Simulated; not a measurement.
`CC(C)CCO` + `C[CH](C)[Ga]([OH])[SH]` → `CC(C)[O][Ga]([SH])[CH](C)C` + `CCO`  (substitution at a C–C bond)

Isolated molecules relaxed with PBE0-D4/def2-TZVP; ΔE leaves out vibrations. CCSD(T)/CBS is the MP2 limit (def2-TZVPP, def2-QZVPP) plus CCSD(T) − MP2 in def2-TZVPP, frozen cores. DFT in def2-TZVPP. B3LYP here is the variant with VWN-RPA as its local correlation; programs differ in this. For Ga outer-core shells are correlated without core-valence functions, which leaves a few kJ/mol of doubt a bond. Scalar relativity is left out up to krypton. One conformer a species, not always the lowest.

| level | ΔE (kJ/mol) | difference from CCSD(T)/CBS |
| --- | --- | --- |
| PBE-D4 | 30.7 | -7.2 |
| r2SCAN-D4 | 31.2 | -6.7 |
| PBE0-D4 | 33.5 | -4.4 |
| B3LYP-D4 | 25.3 | -12.6 |
| ωB97X-V | 32.6 | -5.3 |
| ωB97M-V | 35.1 | -2.8 |
| B2PLYP | 31.5 | -6.4 |
| PBE | 32.8 | -5.1 |
| r2SCAN | 32.9 | -5.0 |
| PBE0 | 36.0 | -1.9 |
| B3LYP | 28.2 | -9.7 |
| HF/def2-TZVPP | 26.4 | -11.5 |
| MP2/def2-TZVPP | 40.0 | 2.1 |
| SCS-MP2/def2-TZVPP | 35.6 | -2.3 |
| CCSD/def2-TZVPP | 34.4 | -3.5 |
| CCSD(T)/def2-TZVPP | 33.8 | -4.1 |
| HF/def2-QZVPP | 26.2 | -11.7 |
| MP2/def2-QZVPP | 42.3 | 4.4 |
| SCS-MP2/def2-QZVPP | 38.1 | 0.2 |
| HF/CBS(def2) | 26.2 | -11.7 |
| MP2/CBS(def2) | 44.1 | 6.2 |
| CCSD/CBS(def2) | 38.4 | 0.5 |
| CCSD(T)/CBS | 37.9 | 0 |

Largest T1 diagnostic among the species: 0.012.

From PBE to PBE0 (25 % exact exchange), in def2-TZVPP and without D4, ΔE moves by +3.1 kJ/mol. In def2-TZVPP, CCSD(T) changes the Hartree–Fock value by +7.4 kJ/mol (the triples alone add −0.5 kJ/mol) and MP2 changes it by +13.6 kJ/mol.

CCSD(T)/CBS has its own doubt, a few kJ/mol and more with outer-core shells, so smaller differences from it don't rank the levels.

Wall times of runs on species here (9 to 24 atoms): r2SCAN-D4/def2-TZVPP single point (4 runs), 3.2 to 7.5 s each on 2 to 4 threads, plus one NVIDIA H100 GPU for 3 of the runs; PBE0-D4/def2-TZVP vibrational analysis, 63 s on 2 threads. The processor was AMD EPYC 7R13 (where recorded). Some hosts and some GPUs were shared, so the times are rough. The program was a development build.
